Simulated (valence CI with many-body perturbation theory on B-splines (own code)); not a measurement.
Lr⁷²⁺: calculated level list

Calculated by relativistic CI+MBPT: three valence electrons over a frozen Dirac-Fock core [Ar] 3d10, radial functions for each j: 9 s, 9 p, 8 d, 6 f, 3 g, 1 h, with the one-electron correlation potential Σ1, the two-electron term Σ2, the three-electron term Σ3, Breit, model QED; selected CI, second order for the rest, scaled by the run's own slope (own B-spline code, finite nucleus).

The last digits are not significant, and no measured levels were compared; by estimate large intervals hold to a few tenths of a per cent, small ones and those within an open d or f shell to about a per cent.

Levels 1 to 33 of 33, with energies above the lowest level, (4s^2 4p1/2) J=1/2. "Leading %" is the weight of the configuration and term that name the level; weights of strongly mixed levels are sums over their largest components and can fall short, so below about 35 % the name and the second component can differ from the true leading terms, or belong to a minority configuration. In the jj column 3d3/2^4 stands for four electrons in 3d with j = 3/2.

| No. | Configuration | Term | J | E (× 10³ cm⁻¹) | Leading % | Second component | g | Leading jj |
| --- | --- | --- | --- | --- | --- | --- | --- | --- |
| 1 | 4s²4p | ²P° | 1/2 | 0.00 | 100 |  | 0.648 | 4s^2 4p1/2 (100 %) |
| 2 | 4s4p² | ⁴P | 1/2 | 1475.4 | 48 | 32 % 4s4p² ²S | 2.041 | 4s 4p1/2^2 (100 %) |
| 3 | 4s²4p | ²P° | 3/2 | 4772.4 | 100 |  | 1.322 | 4s^2 4p3/2 (100 %) |
| 4 | 4s4p² | ⁴P | 3/2 | 6058.4 | 88 | 10 % 4s4p² ²D | 1.618 | 4s 4p1/2 4p3/2 (100 %) |
| 5 | 4s4p² | ²D | 5/2 | 6174.1 | 64 | 35 % 4s4p² ⁴P | 1.327 | 4s 4p1/2 4p3/2 (99 %) |
| 6 | 4s4p² | ²D | 3/2 | 6319.4 | 55 | 37 % 4s4p² ²P | 1.012 | 4s 4p1/2 4p3/2 (95 %) |
| 7 | 4s4p² | ²P | 1/2 | 6342.6 | 68 | 32 % 4s4p² ⁴P | 1.298 | 4s 4p1/2 4p3/2 (100 %) |
| 8 | 4s²4d | ²D | 3/2 | 6965.4 | 95 |  | 0.799 | 4s^2 4d3/2 (95 %) |
| 9 | 4p³ | ²P° | 3/2 | 7785.9 | 46 | 26 % 4p³ ²D° | 1.308 | 4p1/2^2 4p3/2 (94 %) |
| 10 | 4s²4d | ²D | 5/2 | 7862.9 | 99 |  | 1.191 | 4s^2 4d5/2 (99 %) |
| 11 | 4s4p4d | ⁴F° | 3/2 | 8139.0 | 76 | 18 % 4s4p4d ²D° | 0.513 | 4s 4p1/2 4d3/2 (98 %) |
| 12 | 4s4p4d | ⁴F° | 5/2 | 8250.9 | 39 | 35 % 4s4p4d ²F° | 1.011 | 4s 4p1/2 4d3/2 (99 %) |
| 13 | 4s4p4d | ⁴D° | 1/2 | 8418.8 | 53 | 41 % 4s4p4d ²P° | 0.421 | 4s 4p1/2 4d3/2 (100 %) |
| 14 | 4s4p4d | ²P° | 3/2 | 8454.0 | 32 | 28 % 4s4p4d ⁴D° | 1.239 | 4s 4p1/2 4d3/2 (96 %) |
| 15 | 4s4p4d | ⁴P° | 5/2 | 9163.5 | 39 | 31 % 4s4p4d ⁴D° | 1.355 | 4s 4p1/2 4d5/2 (100 %) |
| 16 | 4s4p4d | ²F° | 7/2 | 9254.8 | 40 | 37 % 4s4p4d ⁴F° | 1.230 | 4s 4p1/2 4d5/2 (99 %) |
| 17 | 4s4p4d | ²F° | 5/2 | 9329.7 | 51 | 23 % 4s4p4d ²D° | 1.032 | 4s 4p1/2 4d5/2 (99 %) |
| 18 | 4s4p4d | ²P° | 3/2 | 9349.0 | 39 | 32 % 4s4p4d ²D° | 1.117 | 4s 4p1/2 4d5/2 (97 %) |
| 19 | 4p²4d | ²D | 3/2 | 9825.3 | 43 | 32 % 4p²4d ⁴F | 0.782 | 4p1/2^2 4d3/2 (99 %) |
| 20 | 4s²4f | ²F° | 5/2 | 10071 | 99 |  | 0.847 | 4s^2 4f5/2 (99 %) |
| 21 | 4s²4f | ²F° | 7/2 | 10368 | 98 |  | 1.134 | 4s^2 4f7/2 (98 %) |
| 22 | 4p²4d | ²D | 5/2 | 10832 | 35 | 18 % 4p²4d ⁴D | 1.189 | 4p1/2^2 4d5/2 (96 %) |
| 23 | 4s4p² | ⁴P | 5/2 | 10890 | 63 | 35 % 4s4p² ²D | 1.441 | 4s 4p3/2^2 (98 %) |
| 24 | 4s4p² | ²S | 1/2 | 11109 | 67 | 20 % 4s4p² ⁴P | 1.957 | 4s 4p3/2^2 (100 %) |
| 25 | 4s4p² | ²P | 3/2 | 11144 | 58 | 31 % 4s4p² ²D | 1.186 | 4s 4p3/2^2 (98 %) |
| 26 | 4s4p4f | ⁴G | 5/2 | 11357 | 67 | 12 % 4s4p4f ⁴F | 0.698 | 4s 4p1/2 4f5/2 (99 %) |
| 27 | 4s4p4f | ⁴G | 7/2 | 11453 | 38 | 28 % 4s4p4f ²G | 0.991 | 4s 4p1/2 4f5/2 (98 %) |
| 28 | 4s4p4f | ²D | 5/2 | 11514 | 30 | 24 % 4s4p4f ²F | 1.062 | 4s 4p1/2 4f5/2 (98 %) |
| 29 | 4s4p4f | ⁴F | 3/2 | 11521 | 47 | 40 % 4s4p4f ²D | 0.652 | 4s 4p1/2 4f5/2 (98 %) |
| 30 | 4s4p4f | ⁴D | 7/2 | 11676 | 38 | 27 % 4s4p4f ⁴F | 1.220 | 4s 4p1/2 4f7/2 (99 %) |
| 31 | 4s4p4f | ²G | 9/2 | 11773 | 41 | 32 % 4s4p4f ⁴G | 1.178 | 4s 4p1/2 4f7/2 (100 %) |
| 32 | 4s4p4f | ²G | 7/2 | 11804 | 44 | 27 % 4s4p4f ²F | 1.051 | 4s 4p1/2 4f7/2 (99 %) |
| 33 | 4s4p4f | ²D | 5/2 | 11825 | 42 | 30 % 4s4p4f ²F | 1.065 | 4s 4p1/2 4f7/2 (96 %) |

The ionisation energy to 4s² ¹S0 of the next ion comes out as 6027.5 eV (NIST: 6030 ± 70 eV (theoretical)). All 33 levels together are meant to be complete up to 12244 × 10³ cm⁻¹.

The calculation behind this needed 30 s (wall time) on one thread of Arm Neoverse V2. The host was shared with other jobs, which can slow a run.
